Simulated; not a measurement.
Coupled-cluster diagnostics for the cluster B₆.

Geometry of the singlet (PBE0-D4/def2-SVP):

Cartesian coordinates in Å:
```
B -0.698 1.678 0.886
B 0.904 -0.337 -0.036
B 0.636 1.217 0.236
B -0.909 0.299 0.129
B 0.677 -1.844 -0.478
B -0.610 -1.013 -0.737
```

Correlated methods freeze 6 core orbitals. The geometry of the singlet was relaxed on an unsound state (restricted singlet, unstable towards broken spin symmetry at other levels and untested here). At PBE0-D4/def2-TZVP a triplet of charge 0 lies 0.20 eV below the restricted singlet at the same geometry. The structure comes from a short search, and lower isomers may exist.

(1) Estimate the CCSD(T) correlation energy, the shares of MP2 and (T), T1 and the reference's ⟨S²⟩ for: charge 0, singlet, own geometry in def2-TZVPP; and the rough time on 4 threads of Arm Neoverse V1 on a shared host.

Results:

(1) 
| state | basis | correlation (eV) | MP2 share (%) | (T) share (%) | T1 | ⟨S²⟩ (pure) | wall time | remarks |
| --- | --- | --- | --- | --- | --- | --- | --- | --- |
| charge 0, singlet, own geometry | def2-TZVPP | -17.350 | 88.4 | 8.6 | 0.041 | 0.00 (0.00) | 20 s | large T1 (0.041), restricted SCF unstable |
Customary marks for T1 are 0.02 (closed shells), 0.045 (open shells) and about 0.05 (3d metals). T1 exceeds 0.02 in 1 of 1 rows and 0.045 in 0; the higher it lies, the less the single-reference result can be trusted.
